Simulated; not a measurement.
PBE against PBE0 for F3H5Si3 (SMILES F[SiH](F)[Si@H](F)[SiH3]), multiplicity 1. Each level is taken at its own relaxed geometries (where no basis is named, def2-TZVP; DFT functionals carry a dispersion term only where D3 is named).

The structure compared is the lowest at PBE0 among those that both levels reach and that pass the checks made (modes over 15 cm⁻¹, clear bonding, no singlet with degenerate open orbitals and, where defined, T1 under 0.022 for singlets or 0.03 for open shells and <S²> within 0.1 of the pure value). Its geometry at PBE0:

```xyz
11

F      2.3371    -1.1561     0.3400
Si     1.2384    -1.3140    -0.8025
F      0.3738    -2.6054    -0.4454
Si    -0.2162     0.5386    -0.7720
F      0.6038     1.8233    -1.2978
Si    -1.1000     0.9519     1.3621
H      1.9565    -1.5871    -2.0688
H     -1.3124     0.2765    -1.7460
H     -2.0300     2.1105     1.3166
H     -1.8439    -0.2647     1.7842
H     -0.0072     1.2266     2.3296
```
Charge 0, spin multiplicity 1.

| quantity | PBE | PBE0 | PBE − PBE0 |
|---|---|---|---|
| F[SiH](F)[Si@H](F)[SiH3] (C1) above F[SiH](F)[Si@H](F)[SiH3] (C1) [another conformation, F–Si–Si–Si torsions 52/169° against 52/64°] (kcal/mol) | 0.2 | 0.3 | 0.0 |
| F[SiH](F)[Si@@H](F)[SiH3] (C1) above F[SiH](F)[Si@H](F)[SiH3] (C1) [another conformation, F–Si–Si–Si torsions 55/173° against 52/64°] (kcal/mol) | 0.5 | 0.5 | 0.0 |
| mean F–Si bond (Å) | 1.620 | 1.600 | +0.020 |
| mean Si–H bond (Å) | 1.496 | 1.486 | +0.010 |
| mean Si–Si bond (Å) | 2.361 | 2.351 | +0.010 |
| highest mode (cm⁻¹) | 2182 | 2248 | -67 |
| harmonic zero-point energy (kcal/mol) | 31.38 | 32.55 | -1.17 |

Energy differences are electronic, without zero-point terms. The ab initio and DFT runs are restricted. Only some starts were tried; other isomers or loose complexes may lie lower. Modes are matched by rank, not by symmetry. 

PBE0 is itself an approximate functional, so these are differences between two approximations. Differences are taken before rounding.
Bonds are judged by distance (1.2 times the sum of covalent radii, 1.32 for bridging hydrogen, 1.5 where pieces are held stiffly; atoms across a flat four-ring of two O, N, S or halogen bridges, and doubly bridged s-block atoms, are not joined).
